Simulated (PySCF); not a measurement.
Compound: cyclohexylamine, C6H13N.
Bonds: N1–C2, C2–C3, C3–C4, C4–C5, C5–C6, C6–C7, C2–C7. Hydrogens: H8, H9 on N1; H10 on C2; H11, H12 on C3; H13, H14 on C4; H15, H16 on C5; H17, H18 on C6; H19, H20 on C7.

The same species was optimised twice, with GFN2-xTB and with PBE0-D3(BJ)/def2-SVP (PySCF), and the same property calculations (PySCF, gas phase) were run on both structures.

| coordinate | GFN2-xTB | PBE0-D3(BJ)/def2-SVP | change |
| --- | --- | --- | --- |
| N1–C2 (Å) | 1.455 | 1.451 | -0.004 |
| C2–C7 (Å) | 1.536 | 1.533 | -0.003 |
| C2–C3 (Å) | 1.529 | 1.526 | -0.003 |
| C3–C4 (Å) | 1.525 | 1.524 | -0.001 |
| C4–C5 (Å) | 1.526 | 1.525 | -0.001 |
| C5–C6 (Å) | 1.525 | 1.525 | 0.000 |
| C6–C7 (Å) | 1.525 | 1.525 | 0.000 |
| C2–C7–C6 (°) | 110.9 | 112.4 | +1.5 |
| C2–C3–C4 (°) | 110.9 | 112.3 | +1.4 |
| C3–C4–C5 (°) | 110.5 | 111.6 | +1.1 |
| C4–C5–C6 (°) | 110.3 | 111.2 | +0.9 |
| N1–C2–C7 (°) | 113.9 | 114.7 | +0.8 |
| C5–C6–C7 (°) | 110.4 | 111.2 | +0.8 |
| N1–C2–C3 (°) | 109.2 | 109.7 | +0.5 |
| C3–C2–C7 (°) | 109.7 | 110.2 | +0.5 |

Rotational constants: A = 4300, B = 2237, C = 1628 MHz (GFN2-xTB) against A = 4280, B = 2218, C = 1611 MHz (PBE0-D3(BJ)/def2-SVP).

On the GFN2-xTB structure: HOMO (eV) -6.59 [PBE0/pcSseg-1]; LUMO (eV) 1.54 [PBE0/pcSseg-1]; dipole (D) 1.27 [PBE0/pcSseg-1]; GIAO shielding of N1 (ppm) 207.5 [PBE0/pcSseg-1]; GIAO shielding of C2 (ppm) 131.4 [PBE0/pcSseg-1]; GIAO shielding of C3/C7 (mean) (ppm) 144.3 [PBE0/pcSseg-1]; GIAO shielding of C4/C6 (mean) (ppm) 156.9 [PBE0/pcSseg-1]; GIAO shielding of C5 (ppm) 156.8 [PBE0/pcSseg-1].

**Question.** What do these properties become on the PBE0-D3(BJ)/def2-SVP structure?

**Answer.** 
```json
{"property": "HOMO (eV)", "level": "PBE0/pcSseg-1", "on GFN2-xTB": "-6.59", "on PBE0-D3(BJ)/def2-SVP": "-6.70", "change": "-0.11"}
{"property": "LUMO (eV)", "level": "PBE0/pcSseg-1", "on GFN2-xTB": "1.54", "on PBE0-D3(BJ)/def2-SVP": "1.47", "change": "-0.07"}
{"property": "dipole (D)", "level": "PBE0/pcSseg-1", "on GFN2-xTB": "1.27", "on PBE0-D3(BJ)/def2-SVP": "1.31", "change": "+0.04"}
{"property": "energy, GFN2-xTB geometry as zero (kcal/mol)", "level": "PBE0/pcSseg-1", "on GFN2-xTB": "0.0", "on PBE0-D3(BJ)/def2-SVP": "-0.7", "change": "-0.7"}
{"property": "GIAO shielding of N1 (ppm)", "level": "PBE0/pcSseg-1", "on GFN2-xTB": "207.5", "on PBE0-D3(BJ)/def2-SVP": "207.1", "change": "-0.4"}
{"property": "GIAO shielding of C2 (ppm)", "level": "PBE0/pcSseg-1", "on GFN2-xTB": "131.4", "on PBE0-D3(BJ)/def2-SVP": "132.1", "change": "+0.7"}
{"property": "GIAO shielding of C3/C7 (mean) (ppm)", "level": "PBE0/pcSseg-1", "on GFN2-xTB": "144.3", "on PBE0-D3(BJ)/def2-SVP": "143.6", "change": "-0.7"}
{"property": "GIAO shielding of C4/C6 (mean) (ppm)", "level": "PBE0/pcSseg-1", "on GFN2-xTB": "156.9", "on PBE0-D3(BJ)/def2-SVP": "156.2", "change": "-0.7"}
{"property": "GIAO shielding of C5 (ppm)", "level": "PBE0/pcSseg-1", "on GFN2-xTB": "156.8", "on PBE0-D3(BJ)/def2-SVP": "156.4", "change": "-0.4"}
```

The heavy atoms differ by 0.016 Å rms after alignment. Among bonds between heavy atoms N1–C2, C2–C3 and C2–C7 change most and about equally (-0.004 to -0.003 Å). Changes are differences of the printed values. Neither structure is proved a minimum here.

Wall times with 20 atoms in the input: PBE0/pcSseg-1 NMR shielding (2 runs), 20 to 28 s each; PBE0-D3(BJ)/def2-SVP geometry optimisation, 42 s. They ran on one thread (processor not recorded). Each time covers all that its run computed.
